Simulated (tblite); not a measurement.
Parent: `[CH2:1]=[CH:2][O:3]/[CH:4]=[CH:5]/[C:6](=[CH2:7])[SiH2:8][CH3:9]` with C1–C2–O3–C4 -179°, C2–O3–C4–C5 -179°, C4–C5–C6–C7 180°, C5–C6–Si8–C9 179°, C7H12OSi.

Computed geometry: GFN2-xTB, gas phase. One conformer each, not checked by frequencies here.

```
coordinate of the parent    value
                   C1=C2  1.324 Å
                   C2–O3  1.354 Å
                   O3–C4  1.355 Å
                   C4=C5  1.334 Å
                   C5–C6  1.447 Å
                   C6=C7  1.338 Å
                  C6–Si8  1.895 Å
                  Si8–C9  1.896 Å
                C1–C2–O3   122.0°
                C2–O3–C4   118.6°
                O3–C4–C5   121.3°
                C4–C5–C6   125.0°
                C5–C6–C7   118.7°
               C5–C6–Si8   120.2°
               C7–C6–Si8   121.0°
               C6–Si8–C9   110.7°
```

Question: How does the shared frame change in `[CH2:1]=[CH:2][O:3]/[CH:4]=[C:5](\[Cl:6])[C:7](=[CH2:8])[SiH2:9][CH3:10]` with C1–C2–O3–C4 -178°, C2–O3–C4–C5 176°, C4–C5–C7–C8 -31°, C5–C7–Si9–C10 87°, C7H11ClOSi? Atoms pair as C1 = C1, C2 = C2, O3 = O3, C4 = C4, C5 = C5, C6 = C7, C7 = C8, Si8 = Si9, C9 = C10 (parent first).

Answer: 
```tsv
parent	relative	value in the relative	change
C1=C2	C1=C2	1.324 Å	0.000
C2–O3	C2–O3	1.356 Å	+0.002
O3–C4	O3–C4	1.351 Å	-0.004
C4=C5	C4=C5	1.339 Å	+0.005
C5–C6	C5–C7	1.451 Å	+0.004
C6=C7	C7=C8	1.333 Å	-0.005
C6–Si8	C7–Si9	1.902 Å	+0.007
Si8–C9	Si9–C10	1.898 Å	+0.002
C1–C2–O3	C1–C2–O3	121.8°	-0.2
C2–O3–C4	C2–O3–C4	118.5°	-0.1
O3–C4–C5	O3–C4–C5	122.8°	+1.5
C4–C5–C6	C4–C5–C7	125.6°	+0.6
C5–C6–C7	C5–C7–C8	121.5°	+2.8
C5–C6–Si8	C5–C7–Si9	117.2°	-3.0
C7–C6–Si8	C8–C7–Si9	121.2°	+0.2
C6–Si8–C9	C7–Si9–C10	109.6°	-1.1
```

Of the parent's bonds, C6–Si8 changes most (+0.007 Å). Bonds of the relative outside the shared frame: C5–Cl6 1.733 Å.

Question: How does the shared frame change in `[CH2:1]=[C:2](/[CH:3]=[CH:4]\[O:5]/[CH:6]=[CH:7]/[F:8])[SiH2:9][CH3:10]` with C1–C2–C3–C4 173°, C3–C4–O5–C6 157°, C4–O5–C6–C7 -13°, C1–C2–Si9–C10 8°, C7H11FOSi? Atoms pair as C1 = C7, C2 = C6, O3 = O5, C4 = C4, C5 = C3, C6 = C2, C7 = C1, Si8 = Si9, C9 = C10 (parent first).

Answer: 
| parent | relative | value in the relative | change |
| --- | --- | --- | --- |
| C1=C2 | C7=C6 | 1.327 Å | +0.003 |
| C2–O3 | C6–O5 | 1.346 Å | -0.008 |
| O3–C4 | O5–C4 | 1.366 Å | +0.011 |
| C4=C5 | C4=C3 | 1.333 Å | -0.001 |
| C5–C6 | C3–C2 | 1.450 Å | +0.003 |
| C6=C7 | C2=C1 | 1.337 Å | -0.001 |
| C6–Si8 | C2–Si9 | 1.899 Å | +0.004 |
| Si8–C9 | Si9–C10 | 1.901 Å | +0.005 |
| C1–C2–O3 | C7–C6–O5 | 127.7° | +5.7 |
| C2–O3–C4 | C6–O5–C4 | 120.4° | +1.8 |
| O3–C4–C5 | O5–C4–C3 | 121.3° | 0.0 |
| C4–C5–C6 | C4–C3–C2 | 125.3° | +0.3 |
| C5–C6–C7 | C3–C2–C1 | 118.5° | -0.2 |
| C5–C6–Si8 | C3–C2–Si9 | 119.5° | -0.7 |
| C7–C6–Si8 | C1–C2–Si9 | 122.0° | +1.0 |
| C6–Si8–C9 | C2–Si9–C10 | 108.7° | -2.0 |

Of the parent's bonds, O3–C4 changes most (+0.011 Å). Bonds of the relative outside the shared frame: C7–F8 1.347 Å.

Question: How does the shared frame change in `[CH2:1]=[C:2](/[CH:3]=[CH:4]\[O:5]/[CH:6]=[CH:7]/[CH3:8])[SiH2:9][CH3:10]` with C1–C2–C3–C4 -177°, C3–C4–O5–C6 178°, C4–O5–C6–C7 180°, C1–C2–Si9–C10 -3°, C8H14OSi? Atoms pair as C1 = C7, C2 = C6, O3 = O5, C4 = C4, C5 = C3, C6 = C2, C7 = C1, Si8 = Si9, C9 = C10 (parent first).

Answer: 
| parent | relative | value in the relative | change |
| --- | --- | --- | --- |
| C1=C2 | C7=C6 | 1.326 Å | +0.002 |
| C2–O3 | C6–O5 | 1.359 Å | +0.005 |
| O3–C4 | O5–C4 | 1.352 Å | -0.003 |
| C4=C5 | C4=C3 | 1.335 Å | +0.001 |
| C5–C6 | C3–C2 | 1.448 Å | +0.001 |
| C6=C7 | C2=C1 | 1.337 Å | -0.001 |
| C6–Si8 | C2–Si9 | 1.897 Å | +0.002 |
| Si8–C9 | Si9–C10 | 1.903 Å | +0.007 |
| C1–C2–O3 | C7–C6–O5 | 121.7° | -0.3 |
| C2–O3–C4 | C6–O5–C4 | 119.5° | +0.9 |
| O3–C4–C5 | O5–C4–C3 | 121.7° | +0.4 |
| C4–C5–C6 | C4–C3–C2 | 125.0° | 0.0 |
| C5–C6–C7 | C3–C2–C1 | 118.7° | 0.0 |
| C5–C6–Si8 | C3–C2–Si9 | 119.3° | -0.9 |
| C7–C6–Si8 | C1–C2–Si9 | 122.0° | +1.0 |
| C6–Si8–C9 | C2–Si9–C10 | 108.6° | -2.1 |

Of the parent's bonds, Si8–C9 changes most (+0.007 Å). Bonds of the relative outside the shared frame: C7–C8 1.491 Å.

Question: How does the shared frame change in `[CH2:1]=[CH:2][O:3]/[CH:4]=[CH:5]/[C:6](=[CH2:7])[SiH3:8]` with C1–C2–O3–C4 180°, C2–O3–C4–C5 180°, C4–C5–C6–C7 180°, C6H10OSi? Atoms pair as C1 = C1, C2 = C2, O3 = O3, C4 = C4, C5 = C5, C6 = C6, C7 = C7, Si8 = Si8 (parent first).

Answer: 
```json
{"parent": "C1=C2", "relative": "C1=C2", "value in the relative": "1.324 Å", "change": "0.000"}
{"parent": "C2–O3", "relative": "C2–O3", "value in the relative": "1.354 Å", "change": "0.000"}
{"parent": "O3–C4", "relative": "O3–C4", "value in the relative": "1.355 Å", "change": "0.000"}
{"parent": "C4=C5", "relative": "C4=C5", "value in the relative": "1.335 Å", "change": "+0.001"}
{"parent": "C5–C6", "relative": "C5–C6", "value in the relative": "1.447 Å", "change": "0.000"}
{"parent": "C6=C7", "relative": "C6=C7", "value in the relative": "1.338 Å", "change": "0.000"}
{"parent": "C6–Si8", "relative": "C6–Si8", "value in the relative": "1.892 Å", "change": "-0.003"}
{"parent": "C1–C2–O3", "relative": "C1–C2–O3", "value in the relative": "122.0°", "change": "0.0"}
{"parent": "C2–O3–C4", "relative": "C2–O3–C4", "value in the relative": "118.6°", "change": "0.0"}
{"parent": "O3–C4–C5", "relative": "O3–C4–C5", "value in the relative": "121.5°", "change": "+0.2"}
{"parent": "C4–C5–C6", "relative": "C4–C5–C6", "value in the relative": "124.7°", "change": "-0.3"}
{"parent": "C5–C6–C7", "relative": "C5–C6–C7", "value in the relative": "119.0°", "change": "+0.3"}
{"parent": "C5–C6–Si8", "relative": "C5–C6–Si8", "value in the relative": "120.5°", "change": "+0.3"}
{"parent": "C7–C6–Si8", "relative": "C7–C6–Si8", "value in the relative": "120.5°", "change": "-0.5"}
```

No shared bond changes by more than 0.004 Å.

Cost: 5 timed runs behind this (GFN2-xTB geometry optimisation; inputs of 18 to 24 atoms) took 0.62 to 2.7 s of wall time each (median 2 s), on one thread of various Arm Neoverse and Intel Xeon processors. The hosts were shared with other jobs.
